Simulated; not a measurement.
Reactions of `C[NH][AlH][NH2]`.

Computed with an electronic-structure code on PBE0-D4/def2-TZVP structures; ΔE is electronic, products minus reactants. CCSD(T)/CBS adds triple-zeta CCSD(T) − MP2 to the extrapolated MP2 energy (def2 sets, frozen cores). This one scheme is used for every species, atoms too. DFT in def2-TZVPP. Open shells (•) are unrestricted, without spin–orbit coupling. Spin–orbit coupling would lower the free atoms: a little for Al, C. Bonds to Mg are less sure, by a few kJ/mol each and by 10 to 20 or more in all where they break to atoms, as the def2 sets lack core-valence functions. Each species was taken in one conformer, which may not be the lowest.

```json
{"reaction": "`C[NH][AlH][NH2]` → `[NH2][AlH]`• + `C[NH]`•", "CCSD(T)/CBS(def2) (kJ/mol)": "?"}
{"reaction": "`C[NH][AlH][NH2]` → `[CH3][Al]([NH2])[NH2]`", "CCSD(T)/CBS(def2) (kJ/mol)": "-88"}
{"reaction": "`C[NH][AlH][NH2]` → Al• + C• + 7 H• + 2 N•", "CCSD(T)/CBS(def2) (kJ/mol)": "?"}
{"reaction": "`C[NH][AlH][NH2]` + H₂ → `C[NH][AlH2]` + NH₃", "CCSD(T)/CBS(def2) (kJ/mol)": "?"}
{"reaction": "`C[NH][AlH][NH2]` + H–F → `C[NH][AlH][F]` + NH₃", "CCSD(T)/CBS(def2) (kJ/mol)": "-101"}
{"reaction": "`C[NH][AlH][NH2]` + `[SH][Mg][SH]` → `C[S][Mg][SH]` + `[NH2][AlH][NH2]`", "CCSD(T)/CBS(def2) (kJ/mol)": "-13"}
{"reaction": "`C[NH][AlH][NH2]` + `C[SiH3]` → `[NH2][AlH][CH2][SiH3]` + CH₃NH₂", "CCSD(T)/CBS(def2) (kJ/mol)": "73"}
{"reaction": "`C[NH][AlH][NH2]` → `[NH2][AlH2]` + `C=N`", "CCSD(T)/CBS(def2) (kJ/mol)": "209"}
{"reaction": "`C[NH][AlH][NH2]` → `[CH2]` (triplet) + `[NH2][AlH][NH2]`", "CCSD(T)/CBS(def2) (kJ/mol)": "390"}
{"reaction": "`C[NH][AlH][NH2]` + `CS[SiH3]` → `CS[SiH2][AlH][NH2]` + CH₃NH₂", "CCSD(T)/CBS(def2) (kJ/mol)": "81"}
```

Question: Fill in the missing values. (Best estimate.)

Answer: Computed: `C[NH][AlH][NH2]` → `[NH2][AlH]`• + `C[NH]`•: +439.9 kJ/mol; `C[NH][AlH][NH2]` → Al• + C• + 7 H• + 2 N•: +3816.2 kJ/mol; `C[NH][AlH][NH2]` + H₂ → `C[NH][AlH2]` + NH₃: +67.4 kJ/mol.

Largest T1 diagnostic: 0.018, for Al•.

Wall times of runs on species here (2 to 13 atoms): PBE0-D4/def2-TZVPP single point (20 runs), 0.05 to 5.5 s each on 2 to 4 threads; PBE0-D4/def2-TZVP relaxation (20 runs), 0.15 s to 1.9 min each on 2 to 4 threads; CCSD(T)/def2-TZVPP single point (20 runs), 0.1 s to 6.9 min each on 2 to 4 threads, plus one NVIDIA H100 GPU for one of the runs; PBE0-D4/def2-TZVP vibrational analysis (19 runs), 0.15 s to 3.1 min each on 2 to 4 threads. They ran on various AMD EPYC, Arm Neoverse and Intel Xeon processors (where recorded). Some hosts and some GPUs were shared, so the times are rough. The program was a development build.
